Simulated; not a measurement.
Cost and result up the ladder for mer-MnBr3(THF)3 (C12H24Br3MnO3) (43 atoms). Charge 0, multiplicity 5. Geometry: PBE-D4/def2-SVP.

```xyz
43

Br   -0.890    2.120    1.021
Br    1.131   -2.247    0.198
Br    0.641   -0.285    3.061
C    -0.974   -0.865   -2.091
C    -1.309   -0.137   -3.389
C    -0.110    0.810   -3.546
C     0.122    1.271   -2.111
C     3.376    0.268   -0.028
C     4.513    1.264    0.170
C     4.012    2.048    1.390
C     2.518    2.178    1.103
C    -3.138   -0.395    1.189
C    -4.143   -1.456    1.622
C    -3.247   -2.403    2.432
C    -1.962   -2.423    1.606
Mn    0.154   -0.072    0.735
O    -0.251    0.120   -1.301
O     2.171    1.003    0.312
O    -1.906   -1.124    0.944
H    -1.848   -1.193   -1.498
H    -0.303   -1.737   -2.241
H    -1.433   -0.835   -4.240
H    -2.248    0.444   -3.282
H     0.773    0.256   -3.928
H    -0.305    1.658   -4.231
H     1.169    1.527   -1.861
H    -0.530    2.120   -1.816
H     3.263   -0.112   -1.063
H     3.468   -0.608    0.649
H     5.488    0.764    0.333
H     4.613    1.932   -0.712
H     4.171    1.458    2.316
H     4.504    3.032    1.521
H     1.886    2.184    2.012
H     2.275    3.079    0.499
H    -3.403    0.148    0.260
H    -2.959    0.359    1.985
H    -4.982   -1.029    2.206
H    -4.570   -1.980    0.740
H    -3.047   -1.975    3.437
H    -3.676   -3.415    2.570
H    -1.043   -2.546    2.211
H    -1.971   -3.207    0.818
```

The program on 4 threads of AMD EPYC 7R13 on a shared host and a share (37 GiB) of an NVIDIA H100 80GB HBM3. Times are rough, and most runs start from the orbitals of an earlier one. No level here is sound enough to serve as a yardstick. Binding counts from free atoms at the same level (Br doublet, C triplet, Mn sextet, O triplet, H doublet; other spins of the atoms weren't run), without zero-point energy or a counterpoise term.

LC-ωPBE has ω = 0.4 bohr⁻¹. Single mean-field runs in def2-SVP, def2-TZVP are fitted with def2-universal-jkfit. No other spin state of charge 0 was run.

Run but left out: MP2/def2-SVP (⟨S²⟩ 6.64, where a pure state has 6.00).

| level | functions | binding energy per atom (eV) | remarks |
| --- | --- | --- | --- |
| PBE0-D4/def2-SVP | 457 | 4.17 | spin-contaminated (⟨S²⟩ 6.21) |
| PBE-D4/def2-TZVP (with forces) | 798 | 4.19 | – |
| PBE-D4/def2-SVP | 457 | 4.25 | – |
| LC-ωPBE/def2-TZVP | 798 | 4.06 | spin-contaminated (⟨S²⟩ 6.16) |
| PBE0-D4/def2-TZVP | 798 | 4.11 | spin-contaminated (⟨S²⟩ 6.20) |
| r2SCAN-D4/def2-TZVP | 798 | 4.10 | spin-contaminated (⟨S²⟩ 6.14) |

Question: Estimate how long each takes.

Answer: PBE-D4/def2-SVP 8.5 s; PBE-D4/def2-TZVP (with forces) 9.5 s; PBE0-D4/def2-SVP 9.5 s; PBE0-D4/def2-TZVP 11 s; r2SCAN-D4/def2-TZVP 16 s; LC-ωPBE/def2-TZVP 19 s. On shared hardware such times vary by a factor of up to 3.
